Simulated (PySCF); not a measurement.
Isomers of C4H13NOSi. Computed with PBE0-D3(BJ)/def2-SVP geometry optimisation, gas phase (PySCF). One conformer each; no zero-point energy, no entropy. No frequencies were run at this level. Point groups hold within 0.08 Å.

Question: Order them by energy at this level, lowest first, and give relative energies in kJ/mol.
A. `[CH3:1][C:2]([CH3:3])([CH3:4])[Si@@H:5]([NH2:6])[OH:7]` with C2–Si5–N6–H -29° and -172°, C2–Si5–O7–H -78°
B. `[CH3:1][O:2][Si@@H:3]([CH3:4])[N:5]([CH3:6])[CH3:7]` with C1–O2–Si3–C4 70°, O2–Si3–N5–C6 -90°
C. `[CH3:1][CH2:2][O:3][Si@H:4]([NH2:5])[CH2:6][CH3:7]` with C1–C2–O3–Si4 96°, C2–O3–Si4–N5 43°, O3–Si4–N5–H -108° and 65°, O3–Si4–C6–C7 -53°
D. `[CH3:1][NH:2][SiH2:3][O:4][CH:5]([CH3:6])[CH3:7]` with C1–N2–Si3–O4 -89°, N2–Si3–O4–C5 65°, Si3–O4–C5–C6 142°

Answer: A (0.0), C (31.7), D (79.6), B (89.8).

As drawn, the lowest has an O–H bond and an N–H bond, which the highest lacks. Neighbours about 10 kJ/mol apart or less (CN[SiH2]OC(C)C and CO[Si@@H](C)N(C)C) can change places with a better method, another conformer or zero-point energy.

| SMILES | E (Eh) | E rel (kJ/mol) | dipole (D) | point group | A, B, C (MHz) |
| --- | --- | --- | --- | --- | --- |
| CC(C)(C)[Si@@H](N)O | -579.05257 | 0.0 | 2.12 | C1 | 2695, 1709, 1433 |
| CCO[Si@H](N)CC | -579.04049 | 31.7 | 2.24 | C1 | 2192, 1749, 1168 |
| CN[SiH2]OC(C)C | -579.02226 | 79.6 | 1.81 | C1 | 3462, 1239, 1018 |
| CO[Si@@H](C)N(C)C | -579.01836 | 89.8 | 0.61 | C1 | 3003, 1452, 1154 |

Question: How do the relative energies change in single points at PBE0/pcSseg-1 (no added dispersion term) on the same geometries?

Answer: 
```csv
SMILES,PBE0-D3(BJ)/def2-SVP (kJ/mol),PBE0/pcSseg-1 (kJ/mol),shift
CC(C)(C)[Si@@H](N)O,0.0,0.0,0.0
CCO[Si@H](N)CC,31.7,32.3,+0.6
CN[SiH2]OC(C)C,79.6,81.9,+2.3
CO[Si@@H](C)N(C)C,89.8,91.9,+2.1
```

Each column counts from its own lowest isomer. The order is unchanged; the largest shift is 2.3 kJ/mol.

Wall times with 20 atoms in the input: PBE0/pcSseg-1 NMR shielding (4 runs), 23 to 53 s each; PBE0-D3(BJ)/def2-SVP geometry optimisation (4 runs), 2.7 to 6.9 min each. They ran on one thread of Arm Neoverse N1 or Arm Neoverse V2. This isn't a like-for-like benchmark. The hosts were shared, so the times are rough.
